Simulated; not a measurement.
Tl, 81 electrons, occupied as [Hg] 6p1.

Method: non-relativistic Kohn-Sham, TASK exchange with Perdew-Wang LDA correlation, spin-polarised, spherical densities, point nucleus; open shells are filled with parallel spins first (spin-orbit coupling, left out, can overturn this in heavy ions); meta-GGA in the generalised Kohn-Sham scheme; relativity is left out, which matters for an element this heavy; computed with a radial shooting solver on a logarithmic mesh with Libxc functionals.

Energy parts (eV):
| part | energy |
|---|---|
| total | -516032.11 |
| kinetic | 515863.03 |
| electron-nucleus | -1228535.27 |
| Hartree | 206277.62 |
| exchange-correlation | -9637.49 |

Orbitals (lengths in bohr, moments of r in powers of bohr; r(90%) holds 90 % of the orbital's charge):
orbital	occ.	eigenvalue (eV)	<1/r>	<r^4>	r(90%)
1s up	1	-77080.23	80.41	5.503e-07	0.0332
1s down	1	-77080.22	80.41	5.503e-07	0.0332
2s up	1	-12981.82	18.96	0.00008822	0.121
2s down	1	-12981.82	18.96	0.00008822	0.121
2p up	3	-12491.12	18.99	0.00005514	0.107
2p down	3	-12491.11	18.99	0.00005514	0.107
3s up	1	-3087.594	7.369	0.002977	0.289
3s down	1	-3087.592	7.369	0.002977	0.289
3p up	3	-2855.079	7.323	0.002623	0.281
3p down	3	-2855.076	7.323	0.002623	0.281
3d up	5	-2420.074	7.252	0.001734	0.254
3d down	5	-2420.071	7.252	0.001734	0.254
4s up	1	-679.4075	3.240	0.06482	0.621
4s down	1	-679.4006	3.240	0.06481	0.621
4p up	3	-577.2955	3.153	0.06932	0.632
4p down	3	-577.2877	3.153	0.06931	0.632
4d up	5	-388.6468	2.975	0.08036	0.658
4d down	5	-388.6385	2.975	0.08036	0.658
4f up	7	-133.7483	2.652	0.1227	0.725
4f down	7	-133.7388	2.652	0.1227	0.725
5s up	1	-107.9953	1.364	1.689	1.40
5s down	1	-107.9906	1.363	1.692	1.40
5p up	3	-73.9173	1.255	2.400	1.53
5p down	3	-73.9230	1.255	2.400	1.53
5d up	5	-19.2767	0.9728	8.689	2.07
5d down	5	-19.2249	0.9768	8.221	2.05
6s up	1	-8.6145	0.4403	148.4	4.33
6s down	1	-7.5573	0.4605	126.9	4.14
6p up	1	-2.8623	0.3458	403.8	5.49

The highest occupied level is 6p up at -2.862 eV. The density falls to 0.001 e/bohr^3 at r = 4.78 bohr. Spin moment in Bohr magnetons: 1. Summed over all electrons, <r^2> = 73.05 bohr^2, which gives a Langevin (diamagnetic) susceptibility term of -57.9 x 10^-6 cm^3/mol. Virial ratio -V/T = 2.00033. The spin density at the nucleus is -2.655 e/bohr^3 (1s -0.047, 2s 0.009, 3s 0.009, 4s -0.007, 5s 0.136, 6s -2.755). The electron density at the nucleus is 3.815e+05 e/bohr^3. For comparison, the ionisation energy in NIST's Atomic Spectra Database is 6.108 eV (measured). In exact Kohn-Sham theory the highest level is minus the ionisation energy, but local and semilocal functionals leave it too shallow, through self-interaction and a potential that decays too fast; potentials with the right tail come closer.

Empty levels of this run are not shown, since the potential may be unsettled where no density lies.

Time and hardware: the calculation behind this took 0.36 s (wall time) on one thread (processor not recorded).
